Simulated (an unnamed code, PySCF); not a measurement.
Gas-phase reaction R1 + R2 → P1, each structure at its B3LYP-D3(BJ)/def2-TZVP stationary point, reached from a drawn start; harmonic modes at that level show minima.
P1, H3O2 (SMILES O.[OH]) (charge 0, multiplicity 2, Z-matrix in Å and degrees):
```
O
H 1 0.9631
H 1 0.9631 2 106.30
H 1 1.8766 2 118.70 3 136.84
O 4 0.9850 3 158.27 1 -170.63
```
R1, H2O (SMILES O) (charge 0, multiplicity 1, Z-matrix in Å and degrees):
```
O
H 1 0.9627
H 1 0.9627 2 105.24
```
R2, OH (SMILES [OH]) (charge 0, multiplicity 2):
```xyz
2

O      0.0000     0.0000     0.4884
H      0.0000     0.0000    -0.4884
```

```json
[
 {"level": "HF/aug-cc-pVDZ", "reaction energy (kcal/mol)": "-4.45", "minus MP2/CBS(aug-cc-pVTZ, aug-cc-pVQZ) + ΔCCSD(T)/aug-cc-pVDZ": "1.35", "cost": "-"},
 {"level": "PBE/def2-TZVPPD", "reaction energy (kcal/mol)": "-5.94", "minus MP2/CBS(aug-cc-pVTZ, aug-cc-pVQZ) + ΔCCSD(T)/aug-cc-pVDZ": "-0.14", "cost": "×1"},
 {"level": "PBE-D3(BJ)/def2-TZVPPD", "reaction energy (kcal/mol)": "-6.30", "minus MP2/CBS(aug-cc-pVTZ, aug-cc-pVQZ) + ΔCCSD(T)/aug-cc-pVDZ": "-0.51", "cost": "×1"},
 {"level": "BLYP/def2-TZVPPD", "reaction energy (kcal/mol)": "-5.02", "minus MP2/CBS(aug-cc-pVTZ, aug-cc-pVQZ) + ΔCCSD(T)/aug-cc-pVDZ": "0.78", "cost": "×1"},
 {"level": "r2SCAN/def2-TZVPPD", "reaction energy (kcal/mol)": "-5.90", "minus MP2/CBS(aug-cc-pVTZ, aug-cc-pVQZ) + ΔCCSD(T)/aug-cc-pVDZ": "-0.10", "cost": "×1"},
 {"level": "r2SCAN-D4/def2-TZVPPD", "reaction energy (kcal/mol)": "-5.99", "minus MP2/CBS(aug-cc-pVTZ, aug-cc-pVQZ) + ΔCCSD(T)/aug-cc-pVDZ": "-0.19", "cost": "×1"},
 {"level": "B97M-V/def2-TZVPPD", "reaction energy (kcal/mol)": "-5.72", "minus MP2/CBS(aug-cc-pVTZ, aug-cc-pVQZ) + ΔCCSD(T)/aug-cc-pVDZ": "0.08", "cost": "×2"},
 {"level": "B3LYP/def2-TZVPPD", "reaction energy (kcal/mol)": "-5.45", "minus MP2/CBS(aug-cc-pVTZ, aug-cc-pVQZ) + ΔCCSD(T)/aug-cc-pVDZ": "0.34", "cost": "×0.9"},
 {"level": "PBE0-D4/def2-TZVPPD", "reaction energy (kcal/mol)": "-6.12", "minus MP2/CBS(aug-cc-pVTZ, aug-cc-pVQZ) + ΔCCSD(T)/aug-cc-pVDZ": "-0.32", "cost": "×0.9"},
 {"level": "BHLYP/def2-TZVPPD", "reaction energy (kcal/mol)": "-5.86", "minus MP2/CBS(aug-cc-pVTZ, aug-cc-pVQZ) + ΔCCSD(T)/aug-cc-pVDZ": "-0.06", "cost": "×0.8"},
 {"level": "BHLYP-D3(BJ)/def2-TZVPPD", "reaction energy (kcal/mol)": "-6.28", "minus MP2/CBS(aug-cc-pVTZ, aug-cc-pVQZ) + ΔCCSD(T)/aug-cc-pVDZ": "-0.48", "cost": "×0.8"},
 {"level": "BHLYP-D4/def2-TZVPPD", "reaction energy (kcal/mol)": "-6.19", "minus MP2/CBS(aug-cc-pVTZ, aug-cc-pVQZ) + ΔCCSD(T)/aug-cc-pVDZ": "-0.39", "cost": "×0.8"},
 {"level": "CAM-B3LYP-D4/def2-TZVPPD", "reaction energy (kcal/mol)": "-6.50", "minus MP2/CBS(aug-cc-pVTZ, aug-cc-pVQZ) + ΔCCSD(T)/aug-cc-pVDZ": "-0.71", "cost": "×1"},
 {"level": "B2PLYP-D3(BJ)/def2-TZVPPD", "reaction energy (kcal/mol)": "-5.85", "minus MP2/CBS(aug-cc-pVTZ, aug-cc-pVQZ) + ΔCCSD(T)/aug-cc-pVDZ": "-0.06", "cost": "×1"},
 {"level": "MP2/aug-cc-pVDZ", "reaction energy (kcal/mol)": "-5.84", "minus MP2/CBS(aug-cc-pVTZ, aug-cc-pVQZ) + ΔCCSD(T)/aug-cc-pVDZ": "-0.04", "cost": "-"},
 {"level": "MP2/aug-cc-pVQZ", "reaction energy (kcal/mol)": "-5.81", "minus MP2/CBS(aug-cc-pVTZ, aug-cc-pVQZ) + ΔCCSD(T)/aug-cc-pVDZ": "-0.02", "cost": "×1"},
 {"level": "SCS-MP2/aug-cc-pVDZ", "reaction energy (kcal/mol)": "-5.41", "minus MP2/CBS(aug-cc-pVTZ, aug-cc-pVQZ) + ΔCCSD(T)/aug-cc-pVDZ": "0.38", "cost": "-"},
 {"level": "SCS-MP2/aug-cc-pVTZ", "reaction energy (kcal/mol)": "-5.42", "minus MP2/CBS(aug-cc-pVTZ, aug-cc-pVQZ) + ΔCCSD(T)/aug-cc-pVDZ": "0.37", "cost": "-"},
 {"level": "CCSD(T)/aug-cc-pVDZ", "reaction energy (kcal/mol)": "-5.83", "minus MP2/CBS(aug-cc-pVTZ, aug-cc-pVQZ) + ΔCCSD(T)/aug-cc-pVDZ": "-0.03", "cost": "×1"},
 {"level": "MP2/CBS(aug-cc-pVTZ, aug-cc-pVQZ) + ΔCCSD(T)/aug-cc-pVDZ", "reaction energy (kcal/mol)": "-5.80", "minus MP2/CBS(aug-cc-pVTZ, aug-cc-pVQZ) + ΔCCSD(T)/aug-cc-pVDZ": "0.00", "cost": "×3"}
]
```

 The comparison column counts from a level with limits of its own.

P less R. No zero-point or thermal terms; singlets are restricted closed shells; open shells are unrestricted; no spin–orbit coupling. One arrangement of each flexible species, with no search for the lowest. No counterpoise correction.

Cores are frozen in the correlated methods. CBS: X⁻³ extrapolation of the correlation energy, Hartree–Fock from the larger set.

Codes used: unnamed code (Gaussian orbitals); PySCF for the D3/D4 terms. All values are computed, each at the level named.

Costs are rough ratios of core time to PBE/def2-TZVPPD (about 13 s over the structures, on one shared machine); a dash marks a level with no comparable run of its own.

The unnamed code is an electronic-structure program.
